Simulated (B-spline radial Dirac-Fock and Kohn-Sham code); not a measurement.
# Core and valence levels of Ra⁶²⁺

System: radium as Ra⁶²⁺, configuration [Ar] 3d8; nuclear rms radius 5.7211 fm (A = 226).

Calculated with a radial finite-basis atomic code, using Dirac-Fock ΔSCF + Breit + QED. The model has no electron correlation. Energies are counted from the vacuum level.

All terms are in eV, carry their sign (relaxation lowers the binding energy) and add up to the binding energy; ⟨r⟩ is the mean radius of the orbital in the initial state.

| subshell | −ε (Koopmans) | relaxation | Breit | self-energy | vacuum polarisation | binding energy | ⟨r⟩ (bohr) |
| --- | --- | --- | --- | --- | --- | --- | --- |
| 1s | 108773.4 | -52.75 | -409.76 | -286.16 | 67.05 | 108091.7 | 0.015 |
| 2s | 23405.1 | -17.65 | -50.84 | -45.92 | 10.27 | 23301.0 | 0.060 |
| 2p1/2 | 22681.6 | -22.01 | -83.02 | -3.33 | 1.04 | ? | 0.049 |
| 2p3/2 | 19577.8 | -17.85 | -46.01 | -4.35 | -0.28 | 19509.3 | 0.059 |
| 3s | 8591.4 | -2.63 | -11.61 | -11.54 | 2.54 | 8568.2 | 0.153 |
| 3p1/2 | 8278.2 | -3.30 | -18.78 | -1.26 | 0.31 | 8255.1 | 0.143 |
| 3p3/2 | 7515.1 | -2.48 | -10.17 | -1.37 | -0.07 | 7501.0 | 0.159 |
| 3d | 6963.4 | -3.48 | -7.08 | 0.28 | -0.08 | 6953.1 | 0.141 |

**Question.** Which binding energy belongs in the row of 2p1/2?

**Answer.** 22574.3 eV, the sum of the terms in that row (to rounding).

For the deepest level, K (1s), the Breit terms make up -0.379 % of the binding energy, QED -0.203 % and orbital relaxation -0.049 %.

Spin-orbit splittings: 2p 3065.0 eV, 3p 754.1 eV.

Going to the tabulated ground configuration of the next ion removes an electron from M4,5 (3d), computed at 6953.1 eV. NIST lists 6881 ± 15 eV as the ionisation energy of this species (theoretical), -72.05 eV from the computed value. Where a p, d or f shell is open in either ion the computed value averages over both j values and all terms, while the table refers to the lowest levels; that difference holds spin-orbit splitting (largest in heavy or highly charged ions), term energies where several electrons share open shells, and correlation, and it can reach 10 % or more.
